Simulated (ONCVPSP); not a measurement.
protactinium (Pa) ONCV: all-electron and pseudo phase curves

- Element: Pa (Z = 91)
- Generator: ONCVPSP 4.0.1
- Type: optimised norm-conserving Vanderbilt (ONCV)
- Functional: PBEsol
- Relativity: scalar-relativistic
- Frozen core: [Xe] 4f14 5d10
- Valence charge: 13
- Reference configuration: 5f3 6s2 6p6 7s2
- Partial waves: 6s+7s: rc 2.70 bohr, ncon 3, nbas 6, qcut 4.8 1/bohr, 2 projectors; 6p: rc 2.95 bohr, ncon 3, nbas 6, qcut 5.4 1/bohr, 2 projectors, debl 2.8 Ha; d scattering state at 0.4 Ha: rc 3.15 bohr, ncon 3, nbas 7, qcut 3.1 1/bohr, 2 projectors, debl 0.7 Ha; 5f: rc 1.70 bohr, ncon 3, nbas 8, qcut 11.6 1/bohr, 2 projectors, debl 3.6 Ha
- Local potential: polynomial inside 1.55 bohr (lpopt 3, dvloc0 0 Ha)
- Core correction: none

In the d channel the program set the typed energies aside and used 0.050, 0.750 Ha.

The phase is arctan(r·R′/R) of the radial function R(r), unwrapped; energies in Ha, scanned from -3 to 5 Ha. A pole is an energy at which the radial function vanishes at the test radius. The pseudo phase is shifted by a multiple of π to meet the all-electron one at the reference energy, and phase errors are pseudo minus all-electron; the curves can meet again beyond the range given. Levels narrower than the energy grid can be missing from the lists of poles.

| channel | radius (bohr) | reference energy (Ha) | poles, all-electron | poles, pseudo | unbroken range about the reference energy with phases within 0.05 rad | phase error 1 Ha above the reference energy (rad) |
| --- | --- | --- | --- | --- | --- | --- |
| s | 2.74 | -0.14 | -1.51, 2.08 | -1.51, 1.15, 2.19 | below 1.1 | -0.014 |
| p | 2.99 | -0.76 | -0.61, 2.33 | -0.61, 2.33, 4.18 | below 3.4 | -0.009 |
| d | 3.20 | 0.05 | 0.40, 3.05 | 0.40, 3.02 | below 4.0 | -0.000 |
| f | 1.73 | -0.01 | 0.96 | 0.96 | the whole range | +0.000 |

Note: no bound ghost flagged but for a GHOST(-) flag that falls on a real empty level of the atom; GHOST(+) flagged for s at 31.9 eV, p at 108.2 eV.

Phases in the p channel:

```tsv
E (Ha)	all-electron	pseudo
-2.98	1.396	1.396
-2.54	1.374	1.374
-2.10	1.340	1.340
-1.66	1.278	1.278
-1.22	1.085	1.084
-0.78	-1.270	-1.270
-0.34	-1.748	-1.749
0.10	-2.019	-2.024
0.54	-3.102	-3.131
0.98	-4.306	-4.311
1.42	-4.549	-4.550
1.86	-4.647	-4.647
2.30	-4.709	-4.709
2.74	-4.763	-4.765
3.18	-4.827	-4.844
3.62	-4.949	-5.219
4.06	-5.472	-7.779
4.50	-7.345	-8.014
4.94	-7.655	-9.137
```

Cost: the ONCVPSP run behind this took 5.8 s of wall time on one thread (processor not recorded).
